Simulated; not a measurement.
Computed with an electronic-structure code on PBE0-D4/def2-TZVP structures; ΔE is electronic, products minus reactants. CCSD(T)/CBS is the MP2 limit (def2-TZVPP, def2-QZVPP) plus CCSD(T) − MP2 in def2-TZVPP, frozen cores. DFT in def2-TZVPP. HSE06 is defined as in plane-wave codes. Elements past krypton have def2 core potentials. For Sc, Se, Sn outer-core shells are correlated without core-valence functions, which leaves a few kJ/mol of doubt a bond. Scalar relativity is left out up to krypton. One conformer a species, not always the lowest.

`C[O][Sc]([OH])[OH]` + `[Cl][SnH2][SeH]` → `C[Se][SnH2][Cl]` + `[OH][Sc]([OH])[OH]`  (substitution at a C–O bond)

```
         level  ΔE (kJ/mol)  difference from CCSD(T)/CBS
        PBE-D4        -42.0                          4.4
       BLYP-D4        -40.4                          6.0
        B97M-V        -37.1                          9.3
       PBE0-D4        -42.2                          4.2
      HSE06-D4        -42.1                          4.3
           PBE        -38.4                          8.0
       LC-ωPBE        -39.1                          7.3
 HF/def2-QZVPP        -28.2                         18.2
MP2/def2-QZVPP        -54.0                         -7.6
CCSD/CBS(def2)        -44.7                          1.7
   CCSD(T)/CBS        -46.4                            0
```

Largest T1 diagnostic among the species: 0.016.

The D4 term adds −6.0 kJ/mol with B3LYP and −3.2 kJ/mol with PBE0; it sums over pairs of atoms, weighted by their polarisabilities, and B3LYP, whose exchange is more repulsive, gets the larger term. Leaving LDA and LC-ωPBE aside and taking each functional with its dispersion term where it has one, the values, not all of them listed here, spread over 8.5 kJ/mol, from revPBE-D4 to CAM-B3LYP-D4. LDA lies +3.8 kJ/mol from PBE without D4.

B3LYP here is the variant with VWN-RPA as its local correlation; programs differ in this.

CCSD(T)/CBS has its own doubt, a few kJ/mol and more with outer-core shells, so smaller differences from it don't rank the levels.

Wall times of runs on species here (6 to 10 atoms): revPBE-D4/def2-TZVPP single point (4 runs), 1.6 to 2.5 s each on 2 to 4 threads; LC-wPBE/def2-TZVPP single point (2 runs), 2 to 2.8 s each on 4 threads; HSE06-D4/def2-TZVPP single point, 3.2 s on 2 threads; B3LYP-D4/def2-TZVPP single point (4 runs), 3.1 to 6.5 s each on 2 to 4 threads; PBE0-D4/def2-TZVP relaxation (4 runs), 17 to 43 s each on 2 to 4 threads; CCSD(T)/def2-TZVPP single point (4 runs), 73 s to 4.7 min each on 2 to 4 threads. They ran on Arm Neoverse V1 or Arm Neoverse V2 (where recorded). Some hosts were shared with other jobs. The program was a development build.
